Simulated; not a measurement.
GeC₅, relaxed as a singlet with RKS PBE-D4/def2-SVP, starting from the GFN2-xTB geometry. Force threshold 0.02 eV/Å.

The restricted singlet is unstable towards broken spin symmetry in Hartree–Fock (as tested in another run); at PBE-D4/def2-SVP this wasn't settled. Another isomer (singlet) lies 0.63 eV lower at PBE0-D4/def2-TZVP; other spin states weren't run for this one.

Start:

Cartesian coordinates in Å:
```
Ge 0.6807 1.1364 1.1118
C 1.2658 0.7361 -0.7594
C 0.4484 -0.0939 -1.2721
C -1.1116 -0.7031 0.3078
C -0.8663 -0.0993 1.4010
C -0.4171 -0.9762 -0.7892
```

Question: Estimate the energy that the relaxation releases and the steps that it takes.

Answer: 10.8 kcal/mol, in 21 steps; 16 s on 4 threads of Arm Neoverse V1 on a shared host. No frequencies were taken in this run, so the end may be a saddle point.

Question: Does the start keep its bonding and symmetry?

Answer: By distances, no bond broke or formed. The bond that changes most is C4–C5, from 1.27 to 1.31 Å (atoms count from 1). Point group Cs at the start, C2v at the end, both within 0.05 Å.

Question: Predict the relaxed structure.

Answer: 
```
atom   x (Å)   y (Å)   z (Å)
 Ge1   0.793   1.355   1.307
  C2   0.979   0.611  -0.532
  C3   0.533  -0.232  -1.429
  C4  -1.202  -0.911   0.327
  C5  -0.634  -0.020   1.101
  C6  -0.469  -0.803  -0.774
```
Bond lengths: 4 × C–C 1.31 to 1.33 Å; 2 × C–Ge 1.99 Å.
